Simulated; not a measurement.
A made-up structure of CHClSi2, singlet:

| atom | x (Å) | y (Å) | z (Å) |
| --- | --- | --- | --- |
| Cl1 | -2.3659 | -1.6060 | 0.7687 |
| Si2 | -0.9755 | -0.0981 | -0.2442 |
| Si3 | 0.5382 | 1.5751 | -1.3782 |
| C4 | 0.8981 | 0.1996 | 0.1161 |
| H5 | 1.9051 | -0.0707 | 0.7376 |

It is relaxed with PBE-D4/def2-SVP and then PBE0-D4/def2-TZVP. Atoms count as bonded within 1.22 times the sum of their covalent radii (H–H: 0.88 Å). The end point is not checked to be a true minimum.

Task: Does its bonding change? (A judgement: the text doesn't fix the answer.)

Result: By the calculation: No: no bond forms or breaks.

Where it ends: The first stage lowers the energy by 1.13 eV in 5 steps. It ends as CHClSi₂ ([Cl][Si]1[CH][Si]1):
```
atom    x (Å)    y (Å)    z (Å)
 Cl1  -2.1109  -1.4344   0.6874
 Si2  -0.8719  -0.0869  -0.2190
 Si3   0.4819   1.4066  -1.2304
  C4   0.8011   0.1784   0.1034
  H5   1.6998  -0.0637   0.6586
```

Labels in which every atom is bracketed show which atoms are joined, not bond orders.

For scale, one of the runs: PBE0-D4/def2-TZVP relaxation, 148 basis functions, launched by `dft run in.yaml --threads 2 --pin off --events-out ev --progress --plain --max-ram 4352MiB`. The run took about 15 s on 2 CPU threads of an Arm Neoverse V1 (shared host).
